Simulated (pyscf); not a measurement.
`[CH3][CH2][N]([CH2][CH3])[Ti]([NH2])([NH2])[NH2]` → `[NH]=[Ti]([NH2])[NH2]` + `[CH3][CH2][NH][CH2][CH3]`, an elimination (singlet surface; N–Ti, H–N broken, H–N formed). Structures and frequencies: ωB97X-D3(BJ)/def2-SVP in PySCF. Energies in kcal/mol from the reactant's lowest minimum found.

Small-basis levels: PySCF, no dispersion term, spherical d functions. 

Problem. In single points B3LYP/6-31G*+LANL2DZ puts the saddle at 41.4 kcal/mol and the reaction energy at +45.2 kcal/mol. Should these be trusted to within a few kcal/mol? Compare with ωB97M-D3(BJ)/def2-TZVP.

Solution. ωB97M-D3(BJ)/def2-TZVP gives ΔE‡ = 39.7 kcal/mol and ΔE = +49.6 kcal/mol. B3LYP/6-31G*+LANL2DZ lies 1.7 kcal/mol over it in the barrier and 4.4 kcal/mol under it in the reaction energy, so on this step it does not hold to within 3.0 kcal/mol. ωB97M-D3(BJ)/def2-TZVP has limits of its own. On the product side the descent ends in an adduct with a N–Ti contact, 40.4 kcal/mol under the separated species and 26.8 kcal/mol under the saddle at ωB97X-D3(BJ)/def2-TZVP. At ωB97M-D3(BJ) the saddle lies under the separated products, which points to a path from their complex (located at ωB97X-D3(BJ) alone), and parting the products costs more than the saddle. What is counted as broken (N–Ti) persists as a longer contact in the product adduct; parting that adduct is a step of its own. At the saddle there is also a short H–Ti contact that neither side keeps. H₃C–CH₂–NH–CH₂–CH₃ lies 6.7 kcal/mol over its isomer H₃C–CH(CH₃)–CH₂–NH₂ (electronic energy, ωB97M-D3(BJ)/def2-TZVP). This is the saddle that the search found; another between the same sides may lie lower.
